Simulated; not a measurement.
Isolated molecules relaxed with PBE0-D4/def2-TZVP; ΔE leaves out vibrations. CCSD(T)/CBS is the MP2 limit (def2-TZVPP, def2-QZVPP) plus CCSD(T) − MP2 in def2-TZVPP, frozen cores. Functionals use def2-TZVPP. One conformer a species, not always the lowest. Close contacts that the SMILES don't draw, and that count in the energies: S···B 2.13 Å in `CB[SiH](O)S`.

Consider the formal exchange of groups at the Si–Cl bond: `O[SiH](S)Cl` + `CBCC` → `CB[SiH](O)S` + `CCCl`.

`O[SiH](S)Cl`:

Z-matrix (Å, degrees):
```
Si
S 1 2.127
Cl 1 2.054 2 108.5
O 1 1.628 2 108.5 3 -122.4
H 1 1.471 2 114.2 3 119.7
H 2 1.343 1 93.9 3 -32.2
H 4 0.960 1 118.1 2 53.6
```

`CBCC`:

Cartesian coordinates in Å:
```
C -0.307 -0.106 -1.720
B 0.855 -0.124 -0.683
C 0.685 0.018 0.863
C -0.713 0.210 1.432
H -0.454 -1.153 -2.030
H -0.043 0.422 -2.640
H -1.267 0.258 -1.350
H 1.975 -0.295 -1.093
H 1.347 0.844 1.169
H 1.175 -0.857 1.317
H -1.182 1.116 1.040
H -0.704 0.293 2.522
H -1.367 -0.627 1.174
```

`CB[SiH](O)S`:

Cartesian coordinates in Å:
```
C 1.473 -0.701 0.524
B 0.026 -0.830 -0.119
Si -1.317 0.558 0.139
O -1.117 1.966 0.958
S -0.103 0.496 -1.787
H 1.478 -1.219 1.489
H 1.803 0.326 0.714
H 2.237 -1.175 -0.099
H -0.382 -1.892 -0.498
H -2.733 0.546 -0.292
H -0.305 2.056 1.460
H -1.061 -0.131 -2.489
```

`CCCl`:

Z-matrix (Å, degrees):
```
C
C 1 1.507
H 1 1.091 2 111.0
H 1 1.094 2 109.6 3 119.7
H 1 1.091 2 111.0 3 -120.6
Cl 2 1.788 1 111.4 3 60.3
H 2 1.089 1 111.9 3 179.1
H 2 1.089 1 111.9 3 -58.5
```

CCSD(T)/CBS gives +45.7 kcal/mol.

**Question.** Another level gave +38.4 kcal/mol. Which?
A. SCS-MP2/def2-TZVPP
B. HF/def2-TZVPP
C. PBE/def2-TZVPP
D. CCSD(T)/def2-TZVPP

**Answer.** C. PBE 38.4, CCSD(T)/def2-TZVPP 44.7, SCS-MP2/def2-TZVPP 46.4, HF/def2-TZVPP 58.3 kcal/mol.

Largest T1 diagnostic among the species: 0.012.

From PBE to PBE0 (25 % exact exchange), in def2-TZVPP and without D4, ΔE moves by +3.9 kcal/mol. The D4 term adds −0.8 kcal/mol with B3LYP and −0.4 kcal/mol with PBE0; it sums over pairs of atoms, weighted by their polarisabilities, and B3LYP, whose exchange is more repulsive, gets the larger term.

B3LYP here is the variant with VWN-RPA as its local correlation; programs differ in this.

CCSD(T)/CBS has its own doubt, a few kJ/mol and more with outer-core shells, so smaller differences from it don't rank the levels.

Wall-clock times of runs on species here (7 to 13 atoms): PBE0-D4/def2-TZVPP single point (4 runs), 2 to 4.2 s each on 2 to 4 threads; MP2/def2-QZVPP single point (4 runs), 12 to 30 s each on 2 to 4 threads; PBE0-D4/def2-TZVP relaxation (4 runs), 12 to 45 s each on 2 to 4 threads; PBE0-D4/def2-TZVP vibrational analysis (3 runs), 66 s to 2.7 min each on 2 threads; CCSD(T)/def2-TZVPP single point (4 runs), 26 s to 5.4 min each on 2 to 4 threads. The processor was Arm Neoverse V1 (where recorded). Some hosts were shared, so the times are rough. The program was a development build.
